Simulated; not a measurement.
Ideal-gas functions of BrClH$_{4}$OSi$_{2}$, SMILES `O[Si]([SiH3])(Cl)Br` at 500 K and 1 bar, from a frequency run at PBE0-D4/def2-TZVP.

Molar mass 191.56 g/mol, point group C1 (symmetry number 1), electronic degeneracy 1, moments of inertia 313.306, 467.244, 594.43 u Å². Harmonic wavenumbers (cm⁻¹, unscaled): 85, 99, 114, 160, 178, 230, 281, 354, 476, 513, 534, 572, 818, 862, 929, 932, 950, 2229, 2245, 2248, 3895.

Use S(trans) = R[1.5 ln M + 2.5 ln T − 1.1517]; rotational temperatures θ = 24.2544 K / I; S(rot) = R[ln(√π/σ · √(T³/θAθBθC)) + 1.5]; for each mode x = 1.438777 ν̃/T, S = R[x/(eˣ − 1) − ln(1 − e⁻ˣ)] and H = RT x/(eˣ − 1); 1 cm⁻¹ = 0.0119627 kJ/mol; R = 8.31446 J/(mol·K).

**Question.** By hand: the entropy, in J/(mol·K).

**Answer.** Translation 185.1. Rotation: θ = 0.0774, 0.0519, 0.0408 K, giving 131.0. Vibration, mode by mode: 20.04, 18.78, 17.62, 14.84, 13.97, 11.90, 10.30, 8.51, 6.32, 5.79, 5.52, 5.05, 2.88, 2.61, 2.24, 2.23, 2.14, 0.10, 0.10, 0.10, 0.00, in all 151.0. Electronic 0.0. Sum 467.1 J/(mol·K).

**Question.** By hand: H − E and G − E in kJ/mol, counted from the electronic energy.

**Answer.** Zero-point energy ½ × 18704 × 0.0119627 = 111.9; thermal vibration 36.9; translation, rotation and pV give 4 RT = 16.6. H − E = 165.4 kJ/mol, and G − E = 165.4 − 500 × 467.1/1000 = -68.2 kJ/mol.

Vibration gives 32 % of the entropy, 56.4 J/(mol·K) of it from the modes under 150 cm⁻¹: soft modes count most, and the harmonic formula is weakest for them. The sum counts one conformer and one mirror image; others add a mixing term.

Wall times of runs on this molecule (9 atoms): PBE0-D4/def2-TZVP relaxation, 1.7 min; PBE0-D4/def2-TZVP vibrational analysis, 4.7 min. They ran on 4 threads (processor not recorded). The program was a development build.
